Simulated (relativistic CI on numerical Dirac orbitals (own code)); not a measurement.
**Electric-dipole transitions in Pa⁵²⁺**

These numbers are calculated, not measured: Dirac-Coulomb-Breit CI, separate exchange-only KLI orbitals for each configuration, model QED (radiative potential, 1s self-energy scaled to tabulated hydrogen-like ionisation energies), unscaled Slater integrals (own radial code, finite nucleus).

CI space (outside the closed core [Ar] 3d10): 4s2 4p6 4d3, 4s2 4p6 4d2 4f, 4s2 4p5 4d4, 4s2 4p5 4d3 4f, 4s 4p6 4d4, 4s 4p6 4d3 4f, 4s2 4p6 4d2 5s, 4s2 4p6 4d 4f 5s, 4s2 4p6 4d2 5p, 4s2 4p5 4d3 5s, 4p6 4d4 4f, 4s2 4p6 4d2 5f, 4s 4p6 4d2 4f 5s, 4s2 4p6 4d 5s 5p, 4s2 4p6 4d2 6s, 4s2 4p6 4d2 6p, 4s2 4p6 4d2 6f, 4s2 4p6 4d2 7p, 4s2 4p6 4d 4f2, 4s2 4p6 4f3, 4s2 4p5 4d 4f3, 4s 4p6 4d 4f3, 4s2 4p6 4f2 5s, 4p6 4d5, 4p5 4d6, 4p5 4d5 4f, 4s2 4p6 4d 5s2, 4s2 4p6 4f 5s2, 4s2 4p5 4d 4f 5s2, 4s 4p6 4d 4f 5s2. Double excitations out of closed p, d and f shells are left out; levels of such configurations are missing from the list, as are those of other unlisted configurations, and high levels can miss mixing partners. These lack a partner that the ground configuration has and come out too high: 4s2 4p6 4d2 5p, 4s2 4p5 4d3 5s, 4s2 4p6 4d2 5f, 4s2 4p6 4d2 6s, 4s2 4p6 4d2 6p.

```tsv
λ vac (nm)	Lower	Upper	A (s⁻¹)	gf	Branching (%)
2.2673	4s2 4p6 4d3 2G_7/2 [5]	4s2 4p5 4d4 2D°_5/2 [294]	5.48e+12	2.54e+00	37.7
2.2806	4s2 4p6 4d3 2H_9/2 [4]	4s2 4p5 4d4 2F°_7/2 [282]	8.23e+12	5.14e+00	57.7
2.3204	4s2 4p6 4d3 4F_3/2 [1]	4s2 4p5 4d4 4D°_1/2 [218]	1.27e+13	2.05e+00	99.5
2.3234	4s2 4p6 4d3 2D_5/2 [7]	4s2 4p5 4d4 2D°_5/2 [294]	7.00e+12	3.40e+00	48.1
2.3815	4s2 4p6 4d3 2G_7/2 [5]	4s2 4p5 4d4 2G°_7/2 [249]	3.53e+12	2.40e+00	55.1
2.3823	4s2 4p6 4d3 4F_5/2 [2]	4s2 4p5 4d4 4D°_3/2 [242]	4.61e+12	1.57e+00	67.5
2.3843	4s2 4p6 4d3 2H_9/2 [4]	4s2 4p5 4d4 2H°_9/2 [247]	5.49e+12	4.68e+00	83.1
3.4062	4s2 4p6 4d3 4F_3/2 [1]	4s2 4p6 4d2 4f 2F°_5/2 [87]	4.99e+12	5.21e+00	98.9
3.4201	4s2 4p6 4d3 4F_5/2 [2]	4s2 4p6 4d2 4f 2G°_7/2 [147]	1.31e+12	1.84e+00	46.5
3.4216	4s2 4p6 4d3 4F_5/2 [2]	4s2 4p6 4d2 4f 4G°_5/2 [146]	2.95e+12	3.10e+00	59.8
3.4471	4s2 4p6 4d3 2H_9/2 [4]	4s2 4p6 4d2 4f 2H°_9/2 [157]	1.36e+12	2.43e+00	31.6
3.4486	4s2 4p6 4d3 2G_7/2 [5]	4s2 4p6 4d2 4f 2H°_9/2 [157]	2.74e+12	4.88e+00	63.5
3.4498	4s2 4p6 4d3 2H_9/2 [4]	4s2 4p6 4d2 4f 2I°_11/2 [155]	3.73e+12	7.99e+00	98.6
3.4508	4s2 4p6 4d3 4P_3/2 [3]	4s2 4p6 4d2 4f 4G°_5/2 [146]	1.81e+12	1.94e+00	36.8
3.4636	4s2 4p6 4d3 4F_3/2 [1]	4s2 4p5 4d4 4D°_3/2 [81]	2.77e+12	1.99e+00	89.1
3.4909	4s2 4p6 4d3 4F_7/2 [8]	4s2 4p6 4d2 4f 2F°_7/2 [196]	1.79e+12	2.62e+00	45.4
3.5097	4s2 4p6 4d3 2D_5/2 [7]	4s2 4p6 4d2 4f 2P°_3/2 [168]	3.28e+12	2.42e+00	88.4
3.5145	4s2 4p6 4d3 4F_7/2 [8]	4s2 4p6 4d2 4f 4G°_9/2 [194]	1.71e+12	3.18e+00	44.3
3.5174	4s2 4p6 4d3 2D_5/2 [7]	4s2 4p6 4d2 4f 2F°_5/2 [167]	3.14e+12	3.49e+00	70.4
3.5373	4s2 4p6 4d3 4F_9/2 [9]	4s2 4p6 4d2 4f 4G°_11/2 [195]	1.99e+12	4.47e+00	56.0
3.5433	4s2 4p6 4d3 4F_9/2 [9]	4s2 4p6 4d2 4f 4G°_9/2 [194]	1.82e+12	3.42e+00	47.0
3.5554	4s2 4p6 4d3 2D_5/2 [7]	4s2 4p6 4d2 4f 4D°_7/2 [161]	2.03e+12	3.07e+00	71.3
3.5690	4s2 4p6 4d3 2H_11/2 [13]	4s2 4p6 4d2 4f 2I°_13/2 [197]	2.79e+12	7.45e+00	100.0
3.5765	4s2 4p6 4d3 2F_7/2 [15]	4s2 4p6 4d2 4f 2G°_9/2 [202]	2.79e+12	5.34e+00	87.0
3.5905	4s2 4p6 4d3 2H_11/2 [13]	4s2 4p6 4d2 4f 4G°_11/2 [195]	1.52e+12	3.53e+00	42.9
3.6392	4s2 4p6 4d3 2H_9/2 [4]	4s2 4p6 4d2 4f 2H°_9/2 [129]	1.61e+12	3.20e+00	75.1
3.8450	4s2 4p6 4d3 2H_11/2 [13]	4s2 4p5 4d4 2G°_9/2 [178]	2.03e+12	4.50e+00	81.5
3.9037	4s2 4p6 4d3 2G_9/2 [17]	4s2 4p5 4d4 4F°_9/2 [210]	2.25e+12	5.13e+00	99.4
3.9610	4s2 4p6 4d3 2G_9/2 [17]	4s2 4p6 4d2 4f 2H°_11/2 [209]	1.74e+12	4.91e+00	96.9
3.9895	4s2 4p6 4d3 2H_11/2 [13]	4s2 4p5 4d4 2H°_11/2 [169]	1.26e+12	3.59e+00	77.6
```

Terms are leading LS components. Brackets give the number of a level in order of energy, since labels repeat. The list gives strong lines, with weight on those to low levels, without lines whose two gauges differ by over a factor of 2.5, among the lowest 400 of 9109 levels, so that lines to higher ones, which can be the strongest, are missing. Levels whose partners in the same complex of configurations lie outside the list can be far off, and so can their lines. Rates are taken at the computed energies, electric ones in the length gauge.

At this charge energies of transitions that change n are usually good to better than 1 %, and those within a shell (Δn = 0) to a few per cent.

LS names give the leading component of a level, which can be under half, so a name can repeat, a term be missing and a line seem to break the LS rules.

Time and hardware: the calculation behind this took 14 s on one thread of Arm Neoverse V2. The host was shared with other jobs.
